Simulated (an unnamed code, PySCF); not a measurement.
Isomers of H8OSi3. All species are isolated molecules in the gas phase. One relaxed conformer stands for each flexible species; it need not be the lowest. Strings in code marks are SMILES.

Quantity: electronic energy of isomers of H8OSi3 relative to `[SiH3]O[SiH2][SiH3]` (Si–O–Si–Si torsion 9°), in kcal/mol.

Level 1: frozen-core CCSD(T)/cc-pVTZ // PBE0-D3(BJ)/def2-TZVP (unnamed code)
Level 2: B3LYP-D3(BJ)/def2-TZVP // PBE0-D3(BJ)/def2-TZVP (PySCF)
Level 3: PBE-D3(BJ)/def2-TZVP // PBE0-D3(BJ)/def2-TZVP (PySCF)
Level 4: frozen-core MP2/cc-pVTZ // PBE0-D3(BJ)/def2-TZVP (unnamed code)

```
species                                                                 level 1  level 2  level 3  level 4
----------------------------------------------------------------------  -------  -------  -------  -------
`O[SiH2][SiH2][SiH3]` (H–O–Si–Si torsion 178°, O–Si–Si–Si torsion 51°)     21.3     23.7     17.4     22.7
`O[SiH]([SiH3])[SiH3]` (H–O–Si–Si torsion 57°)                             23.6     25.6     19.1     25.2
```
